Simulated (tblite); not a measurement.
Compound: C5H14O2Si.
Numbering: `[CH3:1][CH2:2][Si:3]([CH3:4])([O:5][CH3:6])[O:7][CH3:8]` (hydrogens: H9, H10, H11 on C1; H12, H13 on C2; H14, H15, H16 on C4; H17, H18, H19 on C6; H20, H21, H22 on C8)

Geometry (GFN2-xTB, Å), atoms numbered from 1 in this order:
```xyz
22
C5H14O2Si angstrom
C      2.3504   -0.1625   -1.1360
C      1.7760    0.2469    0.2173
Si    -0.0918   -0.0848    0.3729
C     -0.7591    0.5183    2.0578
O     -0.2336   -1.6877    0.1600
C     -1.4062   -2.4393    0.0083
O     -0.9651    0.5845   -0.8426
C     -1.1173    1.9378   -1.1609
H      2.2081   -1.2279   -1.2923
H      1.8484    0.3669   -1.9426
H      3.4157    0.0586   -1.1898
H      2.3193   -0.2765    1.0027
H      1.9630    1.3106    0.3756
H     -0.3349   -0.0495    2.8798
H     -0.5295    1.5647    2.2362
H     -1.8398    0.4101    2.1100
H     -1.9601   -2.4781    0.9494
H     -1.1176   -3.4500   -0.2828
H     -2.0455   -2.0057   -0.7618
H     -1.7767    2.0036   -2.0272
H     -1.5601    2.4889   -0.3280
H     -0.1539    2.3907   -1.4068
```

Computed values, GFN2-xTB/tblite, gas phase, harmonic and unscaled. This tight-binding method is rough: wavenumbers can miss measured ones by several per cent, in bad cases by 10 to 20. One conformer, not necessarily the lowest.

Harmonic wavenumbers (cm⁻¹): 41.8, 57.8, 75.0, 86.9, 95.5, 103.8, 108.9, 136.3, 139.7, 203.3, 217.9, 233.8, 274.3, 338.3, 368.8, 610.0, 709.2, 728.7, 759.5, 782.4, 835.5, 844.3, 988.4, 1023.8, 1078.6, 1125.3, 1128.5, 1133.1, 1135.8, 1149.1, 1150.8, 1248.0, 1305.3, 1380.3, 1405.7, 1411.7, 1414.6, 1477.2, 1479.3, 1485.0, 1486.6, 1493.2, 1493.9, 1496.9, 1506.2, 1510.5, 2945.9, 2947.0, 2958.2, 2971.7, 2973.4, 2983.9, 2986.7, 3001.1, 3008.8, 3026.3, 3031.2, 3042.4, 3051.3, 3052.7.

A = 1577, B = 1417, C = 1144 MHz; mass 134.076 u (most abundant isotopes); point group C1, symmetry number 1.

Task: What is the zero-point energy?

Result: ½Σν̃ = 40620 cm⁻¹ = 485.92 kJ/mol.

Task: Give the ideal-gas entropy at 298.15 K and 1 bar in the rigid-rotor, harmonic-oscillator model (classical rotation).

Result: Translation 169.95, rotation 122.26, vibration 191.48: S = 483.7 J/(mol K).

Task: And Cp and H(298.15 K) − H(0)?

Result: Cp = 188.04 J/(mol K), of which vibrations give 154.78 (their classical limit is 60 R = 498.9); H(298.15 K) − H(0) = 37.49 kJ/mol without the zero-point energy, 27.57 from vibrations.

Task: What must be added to the electronic energy to get the Gibbs energy at 298.15 K and 1 bar?

Result: ZPE + [H(298.15 K) − H(0)] − T·S = 485.92 + 37.49 − 144.21 = 379.20 kJ/mol.

Task: How do the functions run with temperature in this model?

Result: 
| T (K) | S (J/(mol K)) | Cp (J/(mol K)) | H − H(0) (kJ/mol) | G − H(0) (kJ/mol) | ln q(vib) |
| --- | --- | --- | --- | --- | --- |
| 100 | 324.9 | 114.1 | 7.44 | -25.06 | 3.36 |
| 200 | 416.5 | 151.8 | 20.86 | -62.44 | 8.00 |
| 300 | 484.9 | 188.8 | 37.84 | -107.62 | 11.98 |
| 500 | 599.8 | 266.1 | 83.51 | -216.40 | 18.84 |
| 800 | 744.6 | 350.2 | 176.90 | -418.76 | 27.86 |
| 1000 | 827.1 | 389.0 | 250.99 | -576.09 | 33.30 |

q(vib) and H(0) count from the zero-point level.

Hindered rotation and anharmonicity are outside this model. Other conformers, if any are populated, would add a mixing term that is left out. The structure is chiral; the term R ln 2 for an equal mix with its mirror image is left out.

Time and hardware: the GFN2-xTB harmonic vibrations run behind this (22 atoms in its input) took 0.74 s of wall time on one thread of Intel Xeon 6975P-C. The host was shared with other jobs, which can slow a run.
